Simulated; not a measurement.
Reactions of C2H8GeO3 (`C[O][GeH]([OH])[O]C`).

Computed with an electronic-structure code on PBE0-D4/def2-TZVP structures; ΔE is electronic, products minus reactants. CCSD(T)/CBS adds triple-zeta CCSD(T) − MP2 to the extrapolated MP2 energy (def2 sets, frozen cores). This one scheme is used for every species, atoms too. Functionals use def2-TZVPP. No spin–orbit coupling; open shells (•) take unrestricted orbitals. Spin–orbit coupling would lower the free atoms: a little for C, O; clearly for Ge. For Br, Ga, Ge, Se outer-core shells are correlated without core-valence functions, so the limit isn't a true one: a few kJ/mol of doubt a bond, and 10 to 20 or more in all where bonds break to atoms. Scalar relativity is left out up to krypton. Each species was taken in one conformer, which may not be the lowest.

| reaction | CCSD(T)/CBS(def2) (kJ/mol) |
| --- | --- |
| `C[O][GeH]([OH])[O]C` + `[SH][GaH][Cl]` → `C[S][GaH][Cl]` + `C[O][GeH]([OH])[OH]` | -44 |
| `C[O][GeH]([OH])[O]C` → 2 C• + Ge• + 8 H• + 3 O• | ? |
| `C[O][GeH]([OH])[O]C` → `C[O][GeH2][OH]` + `C=O` | 164 |
| `C[O][GeH]([OH])[O]C` + HCl → `C[O][GeH]([Cl])[O]C` + H₂O | -40 |
| `C[O][GeH]([OH])[O]C` + `NC[SeH]` → `CNC[SeH]` + `C[O][GeH]([OH])[OH]` | ? |
| `C[O][GeH]([OH])[O]C` + H–F → `C[O][GeH]([F])[O]C` + H₂O | -29 |
| `C[O][GeH]([OH])[O]C` + H₂S → `C[O][GeH]([SH])[O]C` + H₂O | -10 |
| `C[O][GeH]([OH])[O]C` + `C=C[Si](N)(O)F` → `C[O][GeH]([OH])[OH]` + `C=C[Si](N)(F)OC` | 0 |
| `C[O][GeH]([OH])[O]C` + `[NH2][Al]([F])[Br]` → `C[NH][Al]([F])[Br]` + `C[O][GeH]([OH])[OH]` | ? |
| `C[O][GeH]([OH])[O]C` + H₂ → `C[O][GeH2][OH]` + CH₃OH | 39 |

Question: Fill in the missing values. (An estimate is asked.)

Answer: the program gave: `C[O][GeH]([OH])[O]C` → 2 C• + Ge• + 8 H• + 3 O•: +5205.7 kJ/mol; `C[O][GeH]([OH])[O]C` + `NC[SeH]` → `CNC[SeH]` + `C[O][GeH]([OH])[OH]`: -30.4 kJ/mol; `C[O][GeH]([OH])[O]C` + `[NH2][Al]([F])[Br]` → `C[NH][Al]([F])[Br]` + `C[O][GeH]([OH])[OH]`: -12.5 kJ/mol.

Largest T1 diagnostic: 0.015, for `C=O`.

Wall-clock times of runs on species here (2 to 15 atoms): PBE0-D4/def2-TZVPP single point (21 runs), 0.05 to 6.5 s each on 2 to 4 threads, plus one NVIDIA H100 GPU for 5 of the runs; PBE0-D4/def2-TZVP vibrational analysis (15 runs), 0.15 s to 3.8 min each on 2 to 4 threads. They ran on various AMD EPYC, Arm Neoverse and Intel Xeon processors (where recorded). Some hosts and some GPUs were shared with other jobs. The program was a development build.
